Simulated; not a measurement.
Reactions of `[OH][SnH]([Cl])[Br]`.

Program: an electronic-structure code. Geometries: PBE0-D4/def2-TZVP. ΔE: electronic, gas phase. CCSD(T)/CBS is the MP2 limit (def2-TZVPP, def2-QZVPP) plus CCSD(T) − MP2 in def2-TZVPP, frozen cores. This one scheme is used for every species. DFT in def2-TZVPP. def2 core potentials past Kr. For Au, Br, In, Sn outer-core shells are correlated without core-valence functions, which leaves a few kJ/mol of doubt a bond. Scalar relativity is left out up to krypton. Each species was taken in one conformer, which may not be the lowest.

```json
{"reaction": "`[OH][SnH]([Cl])[Br]` + CH₄ → `[CH3][SnH]([OH])[Br]` + HCl", "CCSD(T)/CBS(def2) (kJ/mol)": "99"}
{"reaction": "`[OH][SnH]([Cl])[Br]` + `NBCN` → `[NH2][SnH]([OH])[Cl]` + `NBCBr`", "CCSD(T)/CBS(def2) (kJ/mol)": "46"}
{"reaction": "`[OH][SnH]([Cl])[Br]` + `[F][Au]` → `[F][SnH]([Cl])[Br]` + `[OH][Au]`", "CCSD(T)/CBS(def2) (kJ/mol)": "-36"}
{"reaction": "`[OH][SnH]([Cl])[Br]` → HCl + `[OH][Sn][Br]`", "CCSD(T)/CBS(def2) (kJ/mol)": "55"}
{"reaction": "`[OH][SnH]([Cl])[Br]` + H₂ → `[OH][SnH2][Br]` + HCl", "CCSD(T)/CBS(def2) (kJ/mol)": "77"}
{"reaction": "`[OH][SnH]([Cl])[Br]` + `CO[SiH](O)Br` → `[OH][SnH]([Br])[Br]` + `CO[SiH](O)Cl`", "CCSD(T)/CBS(def2) (kJ/mol)": "-19"}
{"reaction": "`[OH][SnH]([Cl])[Br]` + HCl → `[OH][SnH]([Cl])[Cl]` + HBr", "CCSD(T)/CBS(def2) (kJ/mol)": "?"}
{"reaction": "`[OH][SnH]([Cl])[Br]` + H₂O → `[OH][SnH]([OH])[Cl]` + HBr", "CCSD(T)/CBS(def2) (kJ/mol)": "80"}
{"reaction": "`[OH][SnH]([Cl])[Br]` + `[OH][In]([OH])[Cl]` → `[Cl][SnH]([Cl])[Br]` + `[OH][In]([OH])[OH]`", "CCSD(T)/CBS(def2) (kJ/mol)": "?"}
{"reaction": "`[OH][SnH]([Cl])[Br]` + HBr → `[OH][SnH]([Br])[Br]` + HCl", "CCSD(T)/CBS(def2) (kJ/mol)": "?"}
```

Problem. Fill in the missing values. (Estimate.)

Solution. The program gave: `[OH][SnH]([Cl])[Br]` + HCl → `[OH][SnH]([Cl])[Cl]` + HBr: +15.6 kJ/mol; `[OH][SnH]([Cl])[Br]` + `[OH][In]([OH])[Cl]` → `[Cl][SnH]([Cl])[Br]` + `[OH][In]([OH])[OH]`: +27.8 kJ/mol; `[OH][SnH]([Cl])[Br]` + HBr → `[OH][SnH]([Br])[Br]` + HCl: -15.7 kJ/mol.

Largest T1 diagnostic: 0.030, for `[F][Au]`, so its coupled-cluster energy is less sure.

Wall-clock times of runs on species here (2 to 11 atoms): PBE0-D4/def2-TZVPP single point (23 runs), 0.05 to 5.5 s each on 2 to 4 threads; CCSD(T)/def2-TZVPP single point (23 runs), 0.1 s to 3 min each on 2 to 4 threads, plus one NVIDIA H100 GPU for 6 of the runs; MP2/def2-QZVPP single point (12 runs), 3.5 to 28 s each on 2 to 4 threads, plus one NVIDIA H100 GPU for 2 of the runs; PBE0-D4/def2-TZVP vibrational analysis (19 runs), 0.15 s to 4.6 min each on 2 to 4 threads, plus one NVIDIA H100 GPU for one of the runs. They ran on various AMD EPYC, Arm Neoverse and Intel Xeon processors (where recorded). Some hosts and some GPUs were shared, so the times are rough. The program was a development build.
